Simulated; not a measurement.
Reactions of `C=C[SiH](O)S[SiH2]O`.

Program: an electronic-structure code. Geometries: PBE0-D4/def2-TZVP. ΔE: electronic, gas phase. CCSD(T)/CBS is the MP2 limit (def2-TZVPP, def2-QZVPP) plus CCSD(T) − MP2 in def2-TZVPP, frozen cores. This one scheme is used for every species, atoms too. Functionals use def2-TZVPP. No spin–orbit coupling; open shells (•) take unrestricted orbitals. Spin–orbit coupling would lower the free atoms: a little for C, O, S, Si. Elements past krypton have def2 core potentials. For Ge, I outer-core shells are correlated without core-valence functions, so the limit isn't a true one: a few kJ/mol of doubt a bond, and 10 to 20 or more in all where bonds break to atoms. Scalar relativity is left out up to krypton. Each species was taken in one conformer, which may not be the lowest.

| reaction | MP2/CBS(def2) (kJ/mol) | B2PLYP (kJ/mol) | PBE-D4 (kJ/mol) | CCSD/CBS(def2) (kJ/mol) | CCSD(T)/CBS(def2) (kJ/mol) |
| --- | --- | --- | --- | --- | --- |
| `C=C[SiH](O)S[SiH2]O` + HCl → `C=C[SiH](O)Cl` + `O[SiH2]S` | -28 | -39 | -25 | -35 | -30 |
| `C=C[SiH](O)S[SiH2]O` + `O[SiH2]O` → `C=C[SiH](O)O[SiH2]O` + `O[SiH2]S` | -44 | -56 | -35 | -57 | -51 |
| `C=C[SiH](O)S[SiH2]O` + HI → `C=C[SiH](O)I` + `O[SiH2]S` | -22 | -20 | -13 | -21 | -17 |
| `C=C[SiH](O)S[SiH2]O` + H₂O → `C=C[SiH](O)O` + `O[SiH2]S` | -24 | -44 | -21 | -37 | -30 |
| `C=C[SiH](O)S[SiH2]O` + `O[SiH2][SiH2]Cl` → `C=C[SiH](O)[SiH2]O` + `O[SiH2]S[SiH2]Cl` | 24 | 23 | 25 | 22 | 24 |
| `C=C[SiH](O)S[SiH2]O` → 2 C• + 8 H• + 2 O• + S• + 2 Si• | 5845 | 5638 | 5788 | 5645 | 5735 |
| `C=C[SiH](O)S[SiH2]O` + `C[SiH](O)O` → `C=C[Si@@H](O)O[Si@@H](C)O` + `O[SiH2]S` | -46 | -59 | -37 | -58 | -53 |
| `C=C[SiH](O)S[SiH2]O` + `O[SiH](Cl)[GeH3]` → `C=C[Si@H](O)[Si@@H](O)Cl` + `O[SiH2][S][GeH3]` | 62 | 55 | 57 | 56 | 58 |
| `C=C[SiH](O)S[SiH2]O` → `O[SiH2][S]`• + `C=C[SiH]O`• | 453 | 383 | 389 | 401 | 414 |
| `C=C[SiH](O)S[SiH2]O` + H₂O → `O[SiH2]S[SiH](O)O` + `C=C` | -99 | -110 | -94 | -104 | -101 |

Largest T1 diagnostic: 0.027, for `C=C[SiH]O`•, so its coupled-cluster energy is less sure.

Wall times of runs on species here (2 to 18 atoms): CCSD(T)/def2-QZVPP single point (4 runs), 0.95 to 7 s each on 2 threads, plus one NVIDIA H100 GPU for one of the runs; PBE0-D4/def2-TZVPP single point (22 runs), 0.2 to 8 s each on 2 to 4 threads, plus one NVIDIA H100 GPU for 6 of the runs; CCSD(T)/def2-TZVPP single point (22 runs), 0.25 s to 4.1 min each on 2 to 4 threads, plus one NVIDIA H100 GPU for 7 of the runs; PBE0-D4/def2-TZVP vibrational analysis (13 runs), 0.8 s to 2.5 min each on 2 to 4 threads. They ran on various AMD EPYC and Arm Neoverse processors (where recorded). Some hosts and some GPUs were shared, and the program was a development build.
